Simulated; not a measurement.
Results of a calculation; reference values are marked as such.
The platinum ion Pt+, 77 electrons, occupied as [Xe] 4f14 5d9.

Level of theory: Dirac Kohn-Sham, LDA (Slater exchange, Perdew-Wang correlation), spin-unpolarised, spherical densities, finite nucleus; open shells fill j = l - 1/2 first; Fermi nuclear charge, rms radius 5.427 fm (a radial shooting solver on a logarithmic mesh with Libxc functionals).

Energy parts (hartree):
total: -18432.2376
kinetic: 21069.4664
electron-nucleus: -46319.4757
Hartree: 7164.3128
exchange-correlation: -346.5411

Orbitals (lengths in bohr, moments of r in powers of bohr; <r^-3> diverges for s and p1/2):
| orbital | occ. | eigenvalue (hartree) | <r^-3> |
|---|---|---|---|
| 1s1/2 | 2 | -2874.429 | - |
| 2s1/2 | 2 | -504.9093 | - |
| 2p1/2 | 2 | -484.2467 | - |
| 2p3/2 | 4 | -420.7808 | 19600 |
| 3s1/2 | 2 | -118.8056 | - |
| 3p1/2 | 2 | -109.4715 | - |
| 3p3/2 | 4 | -95.52408 | 4530 |
| 3d3/2 | 4 | -79.86251 | 790.3 |
| 3d5/2 | 6 | -76.85344 | 658.9 |
| 4s1/2 | 2 | -25.73709 | - |
| 4p1/2 | 2 | -21.77142 | - |
| 4p3/2 | 4 | -18.44054 | 1083 |
| 4d3/2 | 4 | -11.91670 | 168.7 |
| 4d5/2 | 6 | -11.29715 | 137.5 |
| 5s1/2 | 2 | -4.04530 | - |
| 4f5/2 | 6 | -2.95386 | 27.97 |
| 4f7/2 | 8 | -2.82679 | 26.59 |
| 5p1/2 | 2 | -2.77515 | - |
| 5p3/2 | 4 | -2.22136 | 176.2 |
| 5d3/2 | 4 | -0.56569 | 14.38 |
| 5d5/2 | 5 | -0.51502 | 11.14 |

The highest occupied level is 5d5/2 at -14.014 eV. The electron density at the nucleus is 1.966e+06 e/bohr^3. For comparison, the ionisation energy in NIST's Atomic Spectra Database is 18.6 eV (measured). In exact Kohn-Sham theory the highest level is minus the ionisation energy, but local and semilocal functionals leave it too shallow, through self-interaction and a potential that decays too fast; potentials with the right tail come closer. The density falls to 0.001 e/bohr^3 at r = 3.85 bohr. Summed over all electrons, <r^2> = 49.03 bohr^2, which gives a Langevin (diamagnetic) susceptibility term of -38.8 x 10^-6 cm^3/mol.

Beside tabulated values, note that spin-unpolarised runs miss the spin-polarisation part of the exchange energy of open shells.

Time and hardware: the calculation behind this took 0.16 s of wall time on one thread (processor not recorded).
